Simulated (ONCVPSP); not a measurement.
PBE ONCV dataset for astatine (At), scalar-relativistic all-electron reference.

astatine (At), optimised norm-conserving Vanderbilt (ONCV), made with ONCVPSP 4.0.1 (PBE, scalar-relativistic). Core [Xe] 4f14 5d10, reference 6s2 6p4.5 (charge +0.5). Waves: 6s: rc 1.80 bohr, ncon 3, nbas 8, qcut 4.4 1/bohr, 1 projector; 6p: rc 1.95 bohr, ncon 4, nbas 7, qcut 3.6 1/bohr, 2 projectors, debl 3.4 Ha; d scattering state at 0.23 Ha: rc 1.90 bohr, ncon 4, nbas 7, qcut 5.5 1/bohr, 2 projectors, debl 3.5 Ha. Local part: polynomial inside 1.55 bohr (lpopt 5, dvloc0 1 Ha). Core correction: none.

All-electron outer shells of the reference configuration (PBE, scalar-relativistic, ld1.x):

| shell | level (eV) | outermost node (bohr) | outermost maximum (bohr) |
| --- | --- | --- | --- |
| 5p | -121.17 | 0.46 | 0.82 |
| 5d | -43.95 | 0.49 | 0.97 |
| 6s | -23.49 | 0.93 | 1.70 |
| 6p | -10.45 | 1.07 | 2.16 |

Problem. Does this generation succeed?

Solution. No. ONCVPSP 4.0.1 stopped with "ERROR pspot: first pseudo wave function has node, program will stop": the optimised pseudo-wave of the first projector has a node, so the radial equation cannot be inverted for a potential. It happened in the s channel.

Timing: the ONCVPSP run behind this lasted 0.28 s of wall time on one thread (processor not recorded).
